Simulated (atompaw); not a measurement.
# How hard is this Os PAW (atompaw) potential?

atompaw 4.2.0.5 input, output lines left out:

```
Os 76
GGA-PBE scalarrelativistic loggrid 2001 logderivrange -11 5 401
6 6 5 4 0 0
6 0 0
6 1 0
5 2 5
0 0 0
c
c
c
c
v
v
c
c
c
v
v
c
c
v
c
2
2.55 1.95 2.20 1.40
n
n
y
-1.65
n
custom rrkj gramschmidtortho besselshape
bessel
1.15
1.75
1.90
2.55
2.55
2.55
```

The pseudo-atom Hamiltonian at the reference potential is diagonalised in spherical Bessel functions j_l(qr) that vanish at 20 bohr, with q² up to the cutoff. All-electron valence levels (Ry): 5s -8.9837, 6s -2.2370, 5p -5.9740, 6p -1.6220, 5d -2.5713.

Task: How do the lowest levels (Ry) of each channel move with the cutoff, and are there ghosts?

Result:

```csv
cutoff (Ry),s #1,s #2,s #3,p #1,p #2,p #3,d #1,f #1,f #2,Σ f·Δε (mRy)
8,-8.7039,-1.9868,-0.8731,-4.1032,-1.6208,-0.7469,-2.5058,-0.7015,-0.4111,12111.9
12,-8.9102,-2.0842,-0.9086,-5.6759,-1.6218,-0.7495,-2.5638,-0.7040,-0.4124,1973.7
21,-8.9786,-2.2029,-0.9492,-5.9704,-1.6220,-0.7495,-2.5710,-0.7042,-0.4125,33.4
30,-8.9811,-2.2336,-0.9587,-5.9733,-1.6220,-0.7496,-2.5713,-0.7042,-0.4125,10.0
40,-8.9818,-2.2367,-0.9596,-5.9739,-1.6221,-0.7496,-2.5713,-0.7042,-0.4125,4.5
50,-8.9827,-2.2369,-0.9597,-5.9740,-1.6221,-0.7496,-2.5713,-0.7042,-0.4125,2.3
70,-8.9832,-2.2370,-0.9597,-5.9740,-1.6221,-0.7496,-2.5713,-0.7042,-0.4125,0.9
90,-8.9833,-2.2370,-0.9598,-5.9740,-1.6221,-0.7496,-2.5713,-0.7042,-0.4125,0.7
400,-8.9836,-2.2370,-0.9598,-5.9740,-1.6221,-0.7496,-2.5713,-0.7042,-0.4125,0.0
```

Result: no extra level below or beside the all-electron valence levels (s, p, d, f tested); 10 mRy is reached at 35 Ry and 1 mRy at 70 Ry.

The atompaw run behind this took 15 s on one thread (processor not recorded).
